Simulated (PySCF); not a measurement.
ZnMe2(NCMe)2, C₆H₁₂N₂Zn (singlet state).
Bonds: Zn1–C2, Zn1–C6, Zn1–N10, Zn1–N16, N10–C11, C11–C12, N16–C17, C17–C18. Hydrogens: H3, H4, H5 on C2; H7, H8, H9 on C6; H13, H14, H15 on C12; H19, H20, H21 on C18.

Method: PBE0-D3(BJ)/def2-SVP geometry optimisation, gas phase in PySCF; density fitting, grid level 1; the optimiser is geomeTRIC in internal coordinates, started from a GFN2-xTB structure with every atom displaced at random (about 0.03 Å).

Geometry at step 2:
```
atom  x, y, z in Å
Zn1     0.7526   -0.0921    0.7446
C2      0.1122   -0.1644    2.6197
H3     -0.9882   -0.1869    2.6610
H4      0.4510    0.7134    3.1940
H5      0.4860   -1.0559    3.1554
C6      2.1425    0.1057   -0.6614
H7      1.7042    0.1583   -1.6742
H8      2.8603   -0.7340   -0.6614
H9      2.7421    1.0217   -0.5136
N10    -0.6540    1.6414   -0.0937
C11    -0.7838    2.7257   -0.4704
C12    -0.9036    4.0906   -0.9439
H13    -1.8645    4.5216   -0.6335
H14    -0.8438    4.1129   -2.0420
H15    -0.0868    4.6988   -0.5260
N16    -0.6250   -1.6017   -0.2631
C17    -0.7554   -2.7271   -0.4911
C18    -0.9436   -4.1388   -0.7576
H19    -0.9258   -4.3273   -1.8404
H20    -1.9097   -4.4699   -0.3532
H21    -0.1374   -4.7197   -0.2836
```

**Question.** What forces act on the atoms?

**Answer.** 
```csv
atom,Fx (eV/Å),Fy (eV/Å),Fz (eV/Å)
Zn1,0.004,0.268,0.023
C2,0.128,-0.142,-0.071
H3,-0.053,0.003,0.034
H4,-0.014,0.043,0.040
H5,-0.048,0.027,0.018
C6,0.043,-0.081,0.004
H7,0.009,0.008,0.040
H8,0.003,-0.006,-0.023
H9,-0.020,0.011,-0.015
N10,-0.021,0.036,-0.012
C11,0.054,-0.026,0.017
C12,0.018,-0.001,-0.025
H13,-0.033,0.020,0.026
H14,0.021,0.015,0.025
H15,-0.036,-0.012,-0.035
N16,0.053,-0.175,-0.038
C17,-0.131,0.039,0.010
C18,0.084,-0.028,-0.021
H19,0.004,0.001,-0.002
H20,-0.019,-0.022,0.020
H21,-0.044,0.022,-0.013
```

The largest, 0.27 eV/Å, acts on Zn1; the rms over all components is 0.058 eV/Å. The forces sum to zero within rounding, as they must for an isolated molecule in no field.

**Question.** Give the force on Zn1 in Eh/bohr and in nN.

**Answer.** 0.269 eV/Å ÷ 51.422 = 0.00523 Eh/bohr, and 0.269 eV/Å × 1.602 = 0.43 nN.

**Question.** How far is this geometry from the end of the optimisation?

**Answer.** 0.022 eV above it, and 0.090 Å rms away after alignment. The bonds farthest from their final lengths, with half the difference of the two atoms' forces along the bond (positive lengthens):

```json
{"bond": "Zn1–N16", "now (Å)": "2.279", "final (Å)": "2.390", "force along bond (eV/Å)": "+0.15"}
{"bond": "Zn1–C6", "now (Å)": "1.987", "final (Å)": "1.984", "force along bond (eV/Å)": "0.00"}
{"bond": "Zn1–C2", "now (Å)": "1.983", "final (Å)": "1.980", "force along bond (eV/Å)": "-0.06"}
{"bond": "C2–H3", "now (Å)": "1.101", "final (Å)": "1.103", "force along bond (eV/Å)": "+0.09"}
{"bond": "C2–H4", "now (Å)": "1.102", "final (Å)": "1.104", "force along bond (eV/Å)": "+0.08"}
```

The angle farthest from its final value is Zn1–N16–C17, 143.2° against 151.2°.

The cost below is that of the whole optimisation. Hardware: 2 threads of an Intel Xeon Platinum 8488C (shared host). Cost: 2.2 min wall, 5.5 min CPU, 1.0 GiB resident at most.
